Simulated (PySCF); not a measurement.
ClSr (SMILES [Cl][Sr+]), charge +1, singlet, at a GFN2-xTB geometry (such geometries of metal compounds can be far from the true shape) (all electrons, no relativity); PySCF with SVWN5/3-21G.

This input is right and runs as meant.

Input for PySCF:
```python
from pyscf import gto, scf, dft

mol = gto.Mole()
mol.atom = '''
    Sr   -0.000000   -0.000000   -0.768114
    Cl    0.000000    0.000000    1.716961
'''
mol.basis = '3-21g'
mol.charge = 1
mol.spin = 0
mol.verbose = 4
mol.build()

mf = dft.RKS(mol)
mf.xc = 'lda,vwn'
mf.kernel()
```

It converges to -3571.29593 Eh.

Edit:
```diff
 mol.charge = 1
-mol.spin = 0
+mol.spin = 2
 mol.build()
-mf = dft.RKS(mol)
+mf = dft.UKS(mol)
 mf.xc = 'lda,vwn'
```

### Question
What does the program do after this edit?

### Answer
The spin was typed as 2, another state of the same parity. The run doesn't converge: `SCF not converged.`.

Edit:
```diff
 mol.atom = '''
-    Sr   -0.000000   -0.000000   -0.768114
-    Cl    0.000000    0.000000    1.716961
+Srx   -0.00000000   -0.00000000   -0.76811428
+Cl    0.00000000    0.00000000    1.71696133
 '''
```

### Question
Predict the outcome of the edited job.

### Answer
The element symbol of atom 1 was typed as Srx. The program stops before any SCF cycle: `RuntimeError: Unsupported atom symbol SRX`.

Edit:
```diff
 mol.atom = '''
-    Sr   -0.000000   -0.000000   -0.768114
-    Cl    0.000000    0.000000    1.716961
+Sr   -0.00000000   -0.00000000   -0.76811428
+Cl    0.00000000    0.00000000   -0.02259160
 '''
```

### Question
What happens when this is run?

### Answer
Atom 2 was placed far too close to atom 1. The run ends without an error, but with the wrong result: -3555.20907 Eh against -3571.29593 Eh for the correct input (16.09 Eh). Signs: nuclear repulsion 458.54 Eh in place of 137.56 Eh; electrons on the grid 54.002 in place of 54.000.

Edit:
```diff
 mf.xc = 'lda,vwn'
+mf.disp = 'd3-bj'
 mf.kernel()
```

### Question
What does the program do after this edit?

### Answer
The dispersion key is misspelt. The program stops before any SCF cycle: `ValueError: Unknown dispersion version d3-bj.`.
